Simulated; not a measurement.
A geometry relaxed with B3LYP-D3(BJ)/def2-TZVP run with an electronic-structure code, charge 0, multiplicity 1:

```xyz
10

O     -1.4548     1.0815    -0.4883
C     -1.0872    -0.1266     0.1938
Si     0.6804    -0.6211    -0.2335
O      1.6435     0.7184    -0.0355
H     -0.7355     1.7162    -0.3880
H     -1.2182    -0.0197     1.2802
H     -1.7943    -0.8945    -0.1295
H      0.7870    -0.9902    -1.6591
H      1.1377    -1.7370     0.6356
H      2.0415     0.8730     0.8241
```

**Question.** Write the SMILES and the bond lengths and angles.

**Answer.** `OC[SiH2]O`
Bonds (Å): O1–C2 1.435, O1–H5 0.965, C2–Si3 1.885, C2–H6 1.099, C2–H7 1.093, Si3–O4 1.662, Si3–H8 1.476, Si3–H9 1.487, O4–H10 0.960. Bond angles (°): C2–O1–H5 108.3, O1–C2–Si3 110.7, O1–C2–H6 110.9, O1–C2–H7 106.6, Si3–C2–H6 111.2, Si3–C2–H7 110.8, H6–C2–H7 106.5, C2–Si3–O4 107.8, C2–Si3–H8 110.6, C2–Si3–H9 110.7, O4–Si3–H8 105.9, O4–Si3–H9 110.9, H8–Si3–H9 110.8, Si3–O4–H10 118.5.
